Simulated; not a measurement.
Gas-phase electronic energies from the program, PBE0-D4/def2-TZVP geometries. CCSD(T)/CBS adds triple-zeta CCSD(T) − MP2 to the extrapolated MP2 energy (def2 sets, frozen cores). DFT in def2-TZVPP. def2 core potentials past Kr. For Te outer-core shells are correlated without core-valence functions, which leaves a few kJ/mol of doubt a bond. One conformer a species, not always the lowest.

Reaction (substitution at a C–O bond): `BNCOC=C` + `[SiH3][TeH]` → `C=C[Te][SiH3]` + `BNCO`

Problem. Is it downhill or uphill in electronic energy at CCSD(T)/CBS, and by how much? (An estimate is asked.)

Solution. The program gave: Downhill: ΔE = -5.4 kcal/mol.

Problem. What do these levels give: r2SCAN-D4, ωB97M-V, B2PLYP, CCSD/def2-TZVPP, CCSD(T)/def2-TZVPP, MP2/CBS(def2)? (Best estimate.)

Solution. The program gave: r2SCAN-D4 -1.9, ωB97M-V -2.4, B2PLYP -3.3, CCSD/def2-TZVPP -3.8, CCSD(T)/def2-TZVPP -4.3, MP2/CBS(def2) -7.3 kcal/mol.

Largest T1 diagnostic among the species: 0.013.

In def2-TZVPP, CCSD(T) changes the Hartree–Fock value by −3.6 kcal/mol (the triples alone add −0.5 kcal/mol) and MP2 changes it by −5.4 kcal/mol. The D4 term adds −0.8 kcal/mol with B3LYP and −0.4 kcal/mol with PBE0; it sums over pairs of atoms, weighted by their polarisabilities, and B3LYP, whose exchange is more repulsive, gets the larger term.

B3LYP here is the variant with VWN-RPA as its local correlation; programs differ in this.

Wall times of runs on species here (6 to 14 atoms): PBE0-D4/def2-TZVPP single point (4 runs), 1.6 to 2.9 s each; B97M-V/def2-TZVPP single point (3 runs), 4 to 9.5 s each; PBE0-D4/def2-TZVP relaxation (4 runs), 12 to 43 s each; PBE0-D4/def2-TZVP vibrational analysis (3 runs), 53 s to 1.9 min each. They ran on 2 to 4 threads of Arm Neoverse V1 or Intel Xeon Platinum 8488C (where recorded). Some hosts were shared with other jobs. The program was a development build.
